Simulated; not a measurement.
Task: Species: Fm2+. Configuration: [Rn] 5f10 7s2 (not the ground configuration). Calculated with a radial shooting solver on a logarithmic mesh with Libxc functionals: Dirac Kohn-Sham, LDA (Slater exchange, Perdew-Wang correlation), spin-unpolarised, spherical densities, finite nucleus; open shells are shared between the two j in proportion to 2j + 1; Fermi nuclear charge, rms radius 5.89 fm (estimated from 0.836 A^(1/3) + 0.57 fm). Some entries of the table are withheld. Estimate them.

orbital     occ.  eigenvalue (hartree)  <r> (bohr)
1s1/2          2             -5220.785     0.01202
2s1/2          2                   (1)     0.04951
2p1/2          2             -977.0195     0.03952
2p3/2          4             -762.4075     0.05090
3s1/2          2             -261.8909      0.1295
3p1/2          2             -247.1718         (2)
3p3/2          4             -196.6586         (3)
3d3/2          4             -173.3333      0.1211
3d5/2          6             -163.6188      0.1270
4s1/2          2             -70.56382      0.2794
4p1/2          2             -63.68375      0.2761
4p3/2          4             -49.96063      0.3150
4d3/2          4                   (4)      0.3085
4d5/2          6                   (5)      0.3197
4f5/2          6             -22.21506      0.3022
4f7/2          8             -21.53779      0.3075
5s1/2          2             -17.04249      0.5669
5p1/2          2             -14.18395      0.5832
5p3/2          4             -10.59821      0.6646
5d3/2          4              -6.39702      0.7249
5d5/2          6              -5.86374      0.7524
6s1/2          2                   (6)       1.229
6p1/2          2              -2.27741       1.352
6p3/2          4              -1.67002       1.595
5f5/2    4.28571              -1.23828       1.021
5f7/2    5.71429              -1.15771       1.049
7s1/2          2              -0.72088       2.963

Result: 
(1) 2s1/2 eigenvalue (hartree): -1008.323
(2) 3p1/2 <r> (bohr): 0.1209
(3) 3p3/2 <r> (bohr): 0.1412
(4) 4d3/2 eigenvalue (hartree): -39.04706
(5) 4d5/2 eigenvalue (hartree): -36.60979
(6) 6s1/2 eigenvalue (hartree): -3.16076

Timing: the calculation behind this took 0.2 s of wall time on one thread (processor not recorded).
